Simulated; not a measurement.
The same ligand exchange along the group C, Si, Ge.

Gas-phase electronic energies from the program, PBE0-D4/def2-TZVP geometries. CBS: MP2 limit from def2 TZ/QZ plus the TZ coupled-cluster correction, frozen cores. This one scheme is used for every species. DFT in def2-TZVPP. For Ge outer-core shells are correlated without core-valence functions, which leaves a few kJ/mol of doubt a bond. Scalar relativity is left out up to krypton. Each species was taken in one conformer, which may not be the lowest.

```json
{"reaction": "`BOCF` + NH₃ → `NCF` + `BO`", "CCSD(T)/CBS(def2) (kJ/mol)": "?"}
{"reaction": "`BO[SiH2]F` + NH₃ → `N[SiH2]F` + `BO`", "CCSD(T)/CBS(def2) (kJ/mol)": "32"}
{"reaction": "`B[O][GeH2][F]` + NH₃ → `[NH2][GeH2][F]` + `BO`", "CCSD(T)/CBS(def2) (kJ/mol)": "15"}
```

Question: Fill in the missing values. (Estimate.)

Answer: The calculation gave: `BOCF` + NH₃ → `NCF` + `BO`: -22.2 kJ/mol.

Largest T1 diagnostic: 0.014, for `BO`.

Wall-clock times of runs on species here: PBE0-D4/def2-TZVP vibrational analysis (8 runs), 7.5 s to 2 min each. They ran on 2 threads of various AMD EPYC and Arm Neoverse processors (where recorded). Some shared hosts; development build.
